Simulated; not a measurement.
Polarisabilities and homonuclear dispersion coefficients (atomic units). Method: scalar-relativistic Kohn-Sham, LB94 model potential, spin-polarised, spherical densities, finite nucleus; open shells are filled with parallel spins first (spin-orbit coupling, left out, can overturn this in heavy ions); Fermi nuclear charge, rms radius of each element as measured or else 0.836 A^(1/3) + 0.57 fm; computed with a radial shooting solver on a logarithmic mesh with Libxc functionals. Response by self-consistent Sternheimer equations with the Hartree and adiabatic LDA kernel, the relativistic mass of each level held fixed and spin-orbit coupling left out. For heavy and open-shell atoms this level of theory can miss by tens of per cent. "Uncoupled" leaves out the induced potential. Quadrupole and octupole values are given only where no p, d or f shell is open.

Sg: configuration [Rn] 5f14 6d4 7s2; alpha1 (bohr^3) 50.82; alpha1, uncoupled 103.4; C6 624.9; recommended alpha1 40 +/- 4
Ir+: configuration [Xe] 4f14 5d7 6s1; alpha1 (bohr^3) 21.34; alpha1, uncoupled 37.72; C6 168.4
Fm: configuration [Rn] 5f12 7s2; alpha1 (bohr^3) 79.57; alpha1, uncoupled 139.5; C6 982.0; recommended alpha1 113 +/- 20
W: configuration [Xe] 4f14 5d4 6s2; alpha1 (bohr^3) 54.81; alpha1, uncoupled 110.8; C6 623.6; recommended alpha1 68 +/- 15
Pm: configuration [Xe] 4f5 6s2; alpha1 (bohr^3) 143.3; alpha1, uncoupled 260.8; C6 2106; recommended alpha1 200 +/- 20
Xe: configuration [Xe]; alpha1 (bohr^3) 27.03; alpha1, uncoupled 45.05; alpha2 (bohr^5) 201.9; alpha3 (bohr^7) 3152; C6 284.1; C8 11210; recommended alpha1 27.32 +/- 0.2
Br: configuration [Ar] 3d10 4s2 4p5; alpha1 (bohr^3) 20.37; alpha1, uncoupled 31.16; C6 161.1; recommended alpha1 21 +/- 1
C: configuration [He] 2s2 2p2; alpha1 (bohr^3) 11.91; alpha1, uncoupled 16.48; C6 46.15; recommended alpha1 11.3 +/- 0.4
Sr2+: configuration [Kr]; alpha1 (bohr^3) 5.947; alpha1, uncoupled 9.409; alpha2 (bohr^5) 17.87; alpha3 (bohr^7) 113.0; C6 29.62; C8 499.5

Recommended values: Schwerdtfeger and Nagle, table of static dipole polarisabilities (2023 update), measured or computed.

Timing: 9 timed runs behind this needed 0.18 to 2.1 s of wall time each (median 1.3 s), on one thread (processor not recorded).
